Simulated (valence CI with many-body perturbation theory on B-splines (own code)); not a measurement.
**Sg¹⁰⁰⁺: electric-dipole lines**

Level of theory: relativistic CI+MBPT: four valence electrons over a frozen Dirac-Fock core [He], radial functions for each j: 11 s, 11 p, 9 d, 7 f, 5 g, 2 h, 1 i, with the one-electron correlation potential Σ1, the two-electron term Σ2, the three-electron term Σ3, Breit, model QED; selected CI, second order for the rest (own B-spline code, finite nucleus).

No measured spectrum was set against this ion. As an estimate, large intervals hold to a few tenths of a per cent, small ones and those within an open d or f shell to about a per cent. Among the levels kept, up to 270 cm⁻¹ of a level comes from second order outside the variational space, and about a tenth of that is noise between levels of different J, which matters for small intervals.

Lines 1 to 50 of 265 in falling wavelength, among levels below 35048 eV, chosen from the strongest by gf and those to the six lowest levels. Wavelengths and rates use the calculated energies. Electric multipoles are in the length gauge, E1 and E2 with the static RPA response of the core. Weak lines are less certain than strong ones. Lines between different terms over intervals too small for the method are left out, as are lines whose strength nearly cancels. The highest levels of a list are the least certain.

Levels are named by their leading jj configuration (3d3/2^4 stands for four electrons in 3d with j = 3/2), which in mixed levels can hold well under half, so a name can repeat and another be missing. Letters in brackets count levels of one name in rising energy.

| λ vac (Å) | Upper | Lower | A (s⁻¹) | S (a.u.) |
| --- | --- | --- | --- | --- |
| 218.6 | (2s^2 2p1/2 4p1/2) J=1 | (2s^2 2p1/2 4s) J=1 | 1.55e+09 | 2.39e-02 |
| 208.4 | (2s^2 2p1/2 4p1/2) J=1 | (2s^2 2p1/2 4s) J=0 | 9.09e+08 | 1.22e-02 |
| 142.2 | (2s^2 2p1/2 4p1/2) J=0 | (2s^2 2p1/2 4s) J=1 | 8.82e+09 | 1.25e-02 |
| 120.2 | (2s 2p1/2 2p3/2 3p1/2) J=3 | (2s 2p1/2 2p3/2 3s) J=2 [b] | 1.79e+09 | 1.07e-02 |
| 108.0 | (2s 2p1/2 2p3/2 3p1/2) J=2 [a] | (2s 2p1/2 2p3/2 3s) J=1 [a] | 1.76e+09 | 5.48e-03 |
| 101.5 | (2s 2p1/2 2p3/2 3p1/2) J=2 [c] | (2s 2p1/2 2p3/2 3s) J=2 [c] | 2.44e+09 | 6.30e-03 |
| 94.82 | (2s 2p1/2 2p3/2 3p1/2) J=2 [a] | (2s 2p1/2 2p3/2 3s) J=3 | 1.32e+09 | 2.77e-03 |
| 87.42 | (2s 2p1/2 2p3/2 3p1/2) J=2 [c] | (2s 2p1/2 2p3/2 3s) J=1 [b] | 3.99e+09 | 6.58e-03 |
| 85.58 | (2s^2 2p1/2 3p1/2) J=1 | (2s^2 2p1/2 3s) J=1 | 6.81e+09 | 6.32e-03 |
| 84.24 | (2s^2 2p1/2 3p1/2) J=1 | (2s^2 2p1/2 3s) J=0 | 3.62e+09 | 3.20e-03 |
| 80.08 | (2s 2p1/2 2p3/2 3p1/2) J=3 | (2s 2p1/2 2p3/2 3s) J=3 | 5.85e+09 | 1.04e-02 |
| 78.47 | (2s 2p1/2 2p3/2 3p1/2) J=1 | (2s 2p1/2 2p3/2 3s) J=2 [a] | 1.10e+10 | 7.85e-03 |
| 74.57 | (2s 2p1/2^2 3p1/2) J=1 | (2s 2p1/2^2 3s) J=1 | 1.12e+10 | 6.88e-03 |
| 74.19 | (2s 2p1/2 2p3/2 3p1/2) J=2 [a] | (2s 2p1/2 2p3/2 3s) J=2 [a] | 7.11e+09 | 7.16e-03 |
| 72.81 | (2s^2 2p3/2 3p1/2) J=2 | (2s^2 2p3/2 3s) J=1 | 8.61e+09 | 8.20e-03 |
| 72.13 | (2s^2 2p3/2 3p1/2) J=1 | (2s^2 2p3/2 3s) J=1 | 3.04e+09 | 1.69e-03 |
| 71.71 | (2s 2p1/2^2 3p1/2) J=0 | (2s 2p1/2^2 3s) J=1 | 1.84e+10 | 3.34e-03 |
| 66.62 | (2s^2 2p3/2 3p1/2) J=2 | (2s^2 2p3/2 3s) J=2 | 1.11e+10 | 8.12e-03 |
| 66.05 | (2s^2 2p3/2 3p1/2) J=1 | (2s^2 2p3/2 3s) J=2 | 1.89e+10 | 8.07e-03 |
| 61.68 | (2s 2p1/2 2p3/2 3p1/2) J=2 [b] | (2s 2p1/2 2p3/2 3s) J=2 [b] | 4.77e+09 | 2.76e-03 |
| 52.37 | (2s 2p1/2 2p3/2 3p1/2) J=2 [b] | (2s 2p1/2 2p3/2 3s) J=1 [a] | 6.07e+09 | 2.15e-03 |
| 50.85 | (2s 2p1/2 2p3/2 3p1/2) J=2 [c] | (2s 2p1/2 2p3/2 3s) J=2 [b] | 4.54e+09 | 1.47e-03 |
| 49.65 | (2s^2 2p1/2 3p1/2) J=0 | (2s^2 2p1/2 3s) J=1 | 6.02e+10 | 3.64e-03 |
| 49.07 | (2s 2p1/2 2p3/2 3p1/2) J=2 [b] | (2s 2p1/2 2p3/2 3s) J=3 | 3.57e+10 | 1.04e-02 |
| 42.89 | (2s 2p1/2 2p3/2 3p1/2) J=2 [b] | (2s 2p1/2 2p3/2 3s) J=2 [a] | 6.71e+09 | 1.31e-03 |
| 37.03 | (2s 2p1/2 2p3/2 3p1/2) J=2 [a] | (2s^2 2p3/2 3p1/2) J=1 | 7.02e+09 | 8.80e-04 |
| 34.39 | (2s 2p1/2 2p3/2 3p1/2) J=3 | (2s^2 2p3/2 3p1/2) J=2 | 1.41e+10 | 1.98e-03 |
| 31.65 | (2s 2p1/2 2p3/2 3s) J=3 | (2s^2 2p3/2 3s) J=2 | 9.36e+09 | 1.03e-03 |
| 30.05 | (2s 2p1/2 2p3/2^2) J=2 [a] | (2s^2 2p3/2^2) J=2 | 5.36e+09 | 3.59e-04 |
| 27.37 | (2s 2p1/2 2p3/2^2) J=3 | (2s^2 2p3/2^2) J=2 | 2.33e+10 | 1.65e-03 |
| 24.97 | (2s 2p1/2^2 3d3/2) J=2 | (2s^2 2p1/2 3d3/2) J=1 | 2.83e+10 | 1.09e-03 |
| 24.85 | (2p1/2 2p3/2^3) J=2 | (2s 2p3/2^3) J=1 | 2.92e+10 | 1.11e-03 |
| 24.74 | (2s 2p1/2 2p3/2 3p1/2) J=2 [c] | (2s^2 2p3/2 3p1/2) J=2 | 3.03e+10 | 1.13e-03 |
| 24.50 | (2s 2p1/2^2 3d5/2) J=3 | (2s^2 2p1/2 3d5/2) J=2 | 6.97e+10 | 3.54e-03 |
| 24.47 | (2s 2p1/2^2 3d5/2) J=3 | (2s^2 2p1/2 3d5/2) J=3 | 2.55e+10 | 1.29e-03 |
| 24.10 | (2s 2p1/2^2 3s) J=1 | (2s^2 2p1/2 3s) J=1 | 3.70e+10 | 7.67e-04 |
| 23.95 | (2s 2p1/2^2 3p3/2) J=2 | (2s^2 2p1/2 3p3/2) J=2 | 2.10e+10 | 7.11e-04 |
| 23.76 | (2s 2p1/2^2 3d3/2) J=1 | (2s^2 2p1/2 3d3/2) J=2 | 5.62e+10 | 1.12e-03 |
| 23.69 | (2s 2p1/2 2p3/2^2) J=1 [b] | (2s^2 2p3/2^2) J=0 | 3.47e+10 | 6.82e-04 |
| 23.64 | (2s 2p1/2^2 3d3/2) J=2 | (2s^2 2p1/2 3d3/2) J=2 | 3.08e+10 | 1.00e-03 |
| 23.39 | (2s 2p1/2^2 3d5/2) J=2 | (2s^2 2p1/2 3d5/2) J=3 | 5.69e+10 | 1.80e-03 |
| 23.26 | (2s 2p1/2^2 3p3/2) J=1 | (2s^2 2p1/2 3p3/2) J=2 | 5.66e+10 | 1.05e-03 |
| 23.21 | (2s 2p1/2^2 2p3/2) J=2 | (2s^2 2p1/2 2p3/2) J=2 | 3.38e+10 | 1.04e-03 |
| 23.14 | (2s 2p1/2^2 3p1/2) J=1 | (2s^2 2p1/2 3p1/2) J=1 | 4.17e+10 | 7.65e-04 |
| 22.85 | (2s 2p1/2^2 3p1/2) J=0 | (2s^2 2p1/2 3p1/2) J=1 | 1.03e+11 | 6.07e-04 |
| 22.71 | (2s 2p1/2^2 2p3/2) J=2 | (2s^2 2p1/2 2p3/2) J=1 | 3.74e+10 | 1.08e-03 |
| 21.48 | (2p1/2^2 2p3/2^2) J=2 | (2s 2p1/2 2p3/2^2) J=1 [a] | 4.14e+10 | 1.01e-03 |
| 21.44 | (2p1/2^2 2p3/2^2) J=2 | (2s 2p1/2 2p3/2^2) J=2 [b] | 4.78e+10 | 1.16e-03 |
| 19.82 | (2s 2p1/2 2p3/2^2) J=2 [b] | (2s^2 2p3/2^2) J=2 | 4.17e+10 | 8.01e-04 |
| 19.78 | (2s 2p1/2 2p3/2^2) J=1 [a] | (2s^2 2p3/2^2) J=2 | 5.82e+10 | 6.67e-04 |

Time and hardware: the run behind this took 2.6 min on one thread of Arm Neoverse V2. The host was shared with other jobs.
